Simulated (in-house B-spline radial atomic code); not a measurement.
Radial electron density of Hs80+, [Ar] 3d10. Computed with a radial B-spline atomic code at the basis-set limit: scalar-relativistic (X2C) B3LYP, spin-polarised, spherical fractional occupations, exact exchange averaged over the configuration, Fermi nucleus of rms radius 5.96664 fm.

One-electron X2C: radii and densities carry no picture-change correction, so inner-shell <1/r> comes out high (for 1s by about 2 % at Z = 33, 5 % at 54, 10 % at 75, 30 % at 118) and <r> low.

Columns: r (bohr), 4πr²n(r) (electrons per bohr), bar.

```
0.000185    18.97 ####
0.000218    22.77 #####
0.000257    27.12 ######
0.000303    32.09 #######
0.000357    37.73 ########
0.000421    44.17 #########
0.000496     51.4 ###########
0.000584     59.5 ############
0.000688    68.57 ##############
0.000811    78.64 ################
0.000955     89.6 ##################
 0.00113    101.8 #####################
 0.00133    114.3 ########################
 0.00156    127.1 ##########################
 0.00184    140.4 #############################
 0.00217    153.4 ################################
 0.00256    165.4 ##################################
 0.00301    175.4 ####################################
 0.00355      183 ######################################
 0.00418    187.2 #######################################
 0.00492    187.3 #######################################
  0.0058    182.9 ######################################
 0.00684    174.5 ####################################
 0.00806    163.1 ##################################
 0.00949      151 ###############################
  0.0112    141.1 #############################
  0.0132    137.2 ############################
  0.0155    141.7 #############################
  0.0183      156 ################################
  0.0216    177.4 #####################################
  0.0254      199 #########################################
  0.0299    213.2 ############################################
  0.0353    212.7 ############################################
  0.0415    196.8 #########################################
   0.049    172.7 ####################################
  0.0577    155.4 ################################
   0.068    155.4 ################################
  0.0801    170.4 ###################################
  0.0943    183.2 ######################################
   0.111    174.5 ####################################
   0.131    137.5 ############################
   0.154    87.14 ##################
   0.182    41.65 #########
   0.214    15.12 ###
   0.252    3.867 #
   0.297   0.6591 
    0.35  0.07108 
   0.413 0.004444
```

On this grid the curve has 3 maxima, near 0.00492, 0.0299, 0.0943 bohr.

The 3d down radial function P(r) = rR(r), positive near the nucleus:

```
r (bohr)         P
 0.00256  0.003257
 0.00355  0.007317
 0.00492   0.01641
 0.00684   0.03686
 0.00949   0.08122
  0.0132    0.1756
  0.0183    0.3625
  0.0254    0.7087
  0.0353      1.28
   0.049     2.057
   0.068     2.825
  0.0943      3.13
   0.131     2.587
   0.182     1.428
   0.252     0.457
    0.35    0.0669
```

Run time: the calculation behind this took 0.44 s of wall time on one thread (processor not recorded).
